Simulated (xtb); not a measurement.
C7H15, charge +1, singlet, geometry from GFN2-xTB (a state made from the parent by changing its charge). Base run: GFN2-xTB run with xtb.

Geometry (Å):
```xyz
22

C      2.9316    -0.8319     1.0125
C      2.2688    -0.2320    -0.2249
C      1.2595     0.7697     0.0057
C      0.1059     0.9734    -0.8089
C     -0.8620     0.0717     0.0592
C     -2.2817     0.2207    -0.5076
C     -3.2221    -0.6773     0.2838
H      2.2315    -1.4801     1.5337
H      3.2648    -0.0594     1.7002
H      3.7919    -1.4277     0.7241
H      1.9562    -0.9949    -0.9438
H      3.0434     0.3617    -0.7515
H      1.3563     1.3685     0.9075
H     -0.2878     1.9873    -0.8077
H      0.1654     0.5646    -1.8151
H     -0.8663     0.3850     1.1035
H     -0.5535    -0.9714     0.0001
H     -2.6060     1.2582    -0.4299
H     -2.2893    -0.0654    -1.5594
H     -3.2502    -0.3950     1.3329
H     -4.2258    -0.5755    -0.1224
H     -2.9306    -1.7216     0.2085
```
Charge +1, spin multiplicity 1.
All else is at xtb's defaults.
Base energy -22.15723 Eh.

Variants of this job, named by their change:

```csv
change,ΔE vs base (kcal/mol),HOMO-LUMO gap (eV),G_solv (kcal/mol),SCF cycles
base,0.000,1.74,-,10
acc = 0.0001,0.000,1.74,-,18
etemp = 1000,0.000,1.74,-,10
alpb = chcl3,-47.36,2.24,-48.46,10
gbsa = acetonitrile,(withheld),(withheld),(withheld),10
acc = 30,0.000,1.74,-,8
```

**Question.** Fill in the missing entries.

**Answer.** 
- gbsa = acetonitrile, ΔE vs base (kcal/mol): -49.83
- gbsa = acetonitrile, HOMO-LUMO gap (eV): 2.14
- gbsa = acetonitrile, G_solv (kcal/mol): -50.79

ALPB and GBSA are two models with their own fitted parameters for each solvent, which aren't always the measured dielectric constant.
